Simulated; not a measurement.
`[CH3][SnH2][SiH2][InH][Cl]` + H₂Se → `[Cl][InH][SeH]` + `[CH3][SnH2][SiH3]` at 600 K and 1 bar (cleavage of the In–Si bond).

Gas-phase electronic energies from the program, PBE0-D4/def2-TZVP geometries. CCSD(T)/CBS is the MP2 limit (def2-TZVPP, def2-QZVPP) plus CCSD(T) − MP2 in def2-TZVPP, frozen cores. Elements past krypton have def2 core potentials. For In, Se, Sn outer-core shells are correlated without core-valence functions, which leaves a few kJ/mol of doubt a bond. Scalar relativity is left out up to krypton. One conformer a species, not always the lowest.

```csv
species,CCSD(T)/CBS energy (Eh),H − E (kJ/mol),S (J/(mol·K))
`[CH3][SnH2][SiH2][InH][Cl]`,-1195.61323,285.8,611.6
H₂Se,-2401.89790,57.0,244.8
`[Cl][InH][SeH]`,-3051.57859,83.3,401.1
`[CH3][SnH2][SiH3]`,-545.95552,259.5,458.6
```

H − E and S are ideal-gas, rigid-rotor, harmonic terms from PBE0-D4/def2-TZVP, for one conformer and one mirror image of each species. 1 Eh = 2625.50 kJ/mol, R = 8.31446 J/(mol·K).

Question: By hand: ΔE, ΔH, ΔS and ΔG.

Answer: ΔE = (-3051.57859) + (-545.95552) − (-1195.61323) − (-2401.89790) = -0.02298 Eh = -60.3 kJ/mol. Δ(H − E) = 83.3 + 259.5 − 285.8 − 57.0 = 0.0, so ΔH = -60.3 kJ/mol. ΔS = 401.1 + 458.6 − 611.6 − 244.8 = 3.3 J/(mol·K). ΔG = -60.3 − 600 × (3.3)/1000 = -62.3 kJ/mol.

Question: By hand: the equilibrium constant, and the temperature at which ΔG would vanish if ΔH and ΔS stayed fixed.

Answer: log₁₀ K = −ΔG/(RT ln 10) = 5.4. ΔH and −TΔS have one sign here, so there is no such temperature. One of them is within its doubt of zero, so this could turn.

The number of gas molecules stays the same, so ΔS is small and ΔH decides. A doubt of 5 kJ/mol in ΔE shifts log₁₀ K by 0.4 here. Other conformers and mirror images would add mixing entropy, several J/(mol·K) or more a flexible species. Modes under 60 cm⁻¹, often nearly free rotors, make the harmonic entropy too high. These are equilibria of isolated gas molecules and say nothing of rates. Largest T1 diagnostic: 0.013 (customary marks: 0.02 for closed shells, 0.045 for open ones).

Wall times of runs on species here (3 to 13 atoms): PBE0-D4/def2-TZVPP single point (4 runs), 0.56 to 4.3 s each on 2 to 4 threads, plus one NVIDIA H100 GPU for one of the runs; PBE0-D4/def2-TZVP vibrational analysis (4 runs), 4.5 s to 2.5 min each on 2 to 4 threads, plus one NVIDIA H100 GPU for one of the runs. The processor was AMD EPYC 7R13 (where recorded). Some hosts and some GPUs were shared, so the times are rough. The program was a development build.
